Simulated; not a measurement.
```yaml
crystal:
  periodic: [false, false, false]
  atoms:
    - {symbol: Si, position_ang: [-2.550321, 0.463788, 0.151312]}
    - {symbol: Si, position_ang: [0.438270, 2.552335, 0.188794]}
    - {symbol: Si, position_ang: [1.641360, -2.343976, -0.264273]}
    - {symbol: C, position_ang: [-0.625263, 0.892909, 0.100592]}
    - {symbol: C, position_ang: [-1.078244, -0.509941, 0.006237]}
    - {symbol: C, position_ang: [1.240920, -0.541850, -0.099321]}
    - {symbol: C, position_ang: [0.084064, -1.350300, -0.113906]}
    - {symbol: C, position_ang: [0.849214, 0.837025, 0.030556]}
basis:
  gaussian: {orbitals: ANO-RCC-VTZP}
magnetization: {spin_polarized: true, initial_magnetization: 0}
hamiltonian: {xc: {name: SVWN5}}
scf: {lower_state_search: full}
output: {forces: true}
```

```sh
$ dft run in.yaml --threads 4 --pin off --events-out ev --progress --plain --max-ram 8704MiB
```

It prints (some lines left out):

```
Functional definition: SVWN5
  name "SVWN5"
  cite "Dirac, Proc. Camb. Phil. Soc. 26, 376 (1930) doi:10.1017/S0305004100016108"
  cite "Slater, Phys. Rev. 81, 385 (1951) doi:10.1103/PhysRev.81.385"
  cite "Vosko, Wilk & Nusair, Can. J. Phys. 58, 1200 (1980) doi:10.1139/p80-159"
  exchange = slater_x
  correlation = vwn5_c
2014 factors; their error is unknown
mean field evaluation 1: about -28696.5226 eV, gradient 7.1e1 eV
mean field evaluation 2: about -28277.0049 eV, gradient 2.5e2 eV
mean field evaluation 4: about -28721.5041 eV, gradient 2.5e1 eV
mean field evaluation 8: about -28725.0567 eV, gradient 2.7e-1 eV
mean field evaluation 16: about -28724.9854 eV, gradient 3.9e-3 eV
mean field evaluation 32: about -28694.8730 eV, gradient 3.7e1 eV
mean field evaluation 64: about -28703.8839 eV, gradient 6.6e0 eV
mean field -28724.98539010 eV, -1055.6237425919 hartree, gradient 7.3e-6 eV, S^2 0.000000; 1 other end points of the search recorded, 0 dependent functions left out
the calculation of the forces begins
reference -28724.98544008 eV, -1055.6237444284 hartree; 36, 36 occupied and 216, 216 virtual orbitals, 2014 factors
Total energy: -28724.98544008 eV, -1055.6237444284 hartree
Relativity: scalar
Atom 0 at    -2.550321     0.463788     0.151312 Å, force     0.775955    -0.193004    -0.050464 eV/Å
Atom 1 at     0.438270     2.552335     0.188794 Å, force    -0.084536    -0.794404    -0.061092 eV/Å
Atom 2 at     1.641360    -2.343976    -0.264273 Å, force    -0.454427     0.649085     0.073270 eV/Å
Atom 3 at    -0.625263     0.892909     0.100592 Å, force     0.233347    -0.333096    -0.037463 eV/Å
Atom 4 at    -1.078244    -0.509941     0.006237 Å, force     0.347918     0.367726     0.015005 eV/Å
Atom 5 at     1.240920    -0.541850    -0.099321 Å, force    -0.623906    -0.060704     0.022664 eV/Å
Atom 6 at     0.084064    -1.350300    -0.113906 Å, force     0.270878     0.564889     0.033734 eV/Å
Atom 7 at     0.849214     0.837025     0.030556 Å, force    -0.465227    -0.200493     0.004345 eV/Å
Dipole moment:    -0.152343     0.217545     0.024546 e Å
```

Hardware: 4 threads of Arm Neoverse V1 on a shared host. Wall time 15 s, peak host memory 1 GiB.

DK, ANO-RCC and x2c sets are all-electron and run with scalar relativity unless a key says otherwise.
